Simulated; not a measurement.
Reactions of `[CH3][Ga]([F])[SH]`.

Gas-phase electronic energies from the program, PBE0-D4/def2-TZVP geometries. CCSD(T)/CBS is the MP2 limit (def2-TZVPP, def2-QZVPP) plus CCSD(T) − MP2 in def2-TZVPP, frozen cores. This one scheme is used for every species. DFT in def2-TZVPP. For Br, Ga outer-core shells are correlated without core-valence functions, which leaves a few kJ/mol of doubt a bond. Scalar relativity is left out up to krypton. Each species was taken in one conformer, which may not be the lowest.

```csv
reaction,CCSD(T)/CBS(def2) (eV)
`[CH3][Ga]([F])[SH]` + HBr → `[CH3][Ga]([SH])[Br]` + H–F,?
`[CH3][Ga]([F])[SH]` + NH₃ → `[NH2][Ga]([F])[SH]` + CH₄,?
`[CH3][Ga]([F])[SH]` + `C#CN` → `C#CNC` + `[F][GaH][SH]`,0.77
`[CH3][Ga]([F])[SH]` + NH₃ → `[CH3][Ga]([NH2])[SH]` + H–F,0.50
`[CH3][Ga]([F])[SH]` + SiH₄ → `[CH3][Ga]([SiH3])[SH]` + H–F,0.74
`[CH3][Ga]([F])[SH]` + CH₃OH → `C[O][Ga]([F])[SH]` + CH₄,-0.55
`[CH3][Ga]([F])[SH]` + HCl → `[F][Ga]([SH])[Cl]` + CH₄,-1.15
`[CH3][Ga]([F])[SH]` → `F[CH2][GaH][SH]`,2.20
`[CH3][Ga]([F])[SH]` + CH₃OH → `C[O][Ga]([CH3])[SH]` + H–F,0.31
`[CH3][Ga]([F])[SH]` + `O[SiH]([SiH3])S` → `CO[SiH]([SiH3])S` + `[F][GaH][SH]`,?
```

(1) Fill in the missing values. (An estimate is asked.)

Largest T1 diagnostic: 0.014, for `C[O][Ga]([F])[SH]`.

Results:

(1) The calculation gave: `[CH3][Ga]([F])[SH]` + HBr → `[CH3][Ga]([SH])[Br]` + H–F: -0.51 eV; `[CH3][Ga]([F])[SH]` + NH₃ → `[NH2][Ga]([F])[SH]` + CH₄: -0.43 eV; `[CH3][Ga]([F])[SH]` + `O[SiH]([SiH3])S` → `CO[SiH]([SiH3])S` + `[F][GaH][SH]`: +0.96 eV.

Wall times of runs on species here (2 to 13 atoms): PBE0-D4/def2-TZVPP single point (21 runs), 0.15 to 18 s each on 2 to 4 threads, plus one NVIDIA H100 GPU for one of the runs; PBE0-D4/def2-TZVP vibrational analysis (18 runs), 1.2 s to 10 min each on 2 to 4 threads, plus one NVIDIA H100 GPU for 3 of the runs. They ran on various AMD EPYC, Arm Neoverse and Intel Xeon processors (where recorded). Some hosts and some GPUs were shared, and the program was a development build.
